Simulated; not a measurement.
Te2+, 50 electrons, occupied as [Kr] 4d10 5s2 5p2 (the NIST ground configuration). Calculated with a radial shooting solver on a logarithmic mesh with Libxc functionals: scalar-relativistic Kohn-Sham, PBE, spin-polarised, spherical densities, finite nucleus; open shells are filled with parallel spins first (spin-orbit coupling, left out, can overturn this in heavy ions); Fermi nuclear charge, rms radius 4.7423 fm.

Radial electron density D(r) = 4 pi r^2 rho(r):

```
   r/bohr * D(r) (the largest magnitude, 86.4, reaches the edge; | marks zero)
 0.003007 |      *
 0.004011 |          *
  0.00535 |               *
 0.007078 |                      *
 0.009441 |                              *
  0.01249 |                                     *
  0.01666 |                                         *
  0.02204 |                                          *
   0.0294 |                                      *
  0.03921 |                                    *
  0.05189 |                                         *
   0.0692 |                                                   *
  0.09156 |                                                      *
   0.1221 |                                             *
   0.1629 |                                      *
   0.2155 |                                           *
   0.2874 |                                          *
   0.3803 |                         *
   0.5073 |              *
   0.6766 |                *
   0.8952 |             *
    1.194 |      *
     1.58 |  *
    2.107 | *
    2.788 |*
    3.718 *
    4.959 *
    6.562 *
```

D(r) has 4 maxima, at r = 0.0196, 0.0859, 0.249, 0.721 bohr, and minima at 0.0380, 0.164, 0.528 bohr, inside which lie 1.99, 11.20, 28.95 electrons.

Cost: the calculation behind this took 0.22 s of wall time on one thread (processor not recorded).
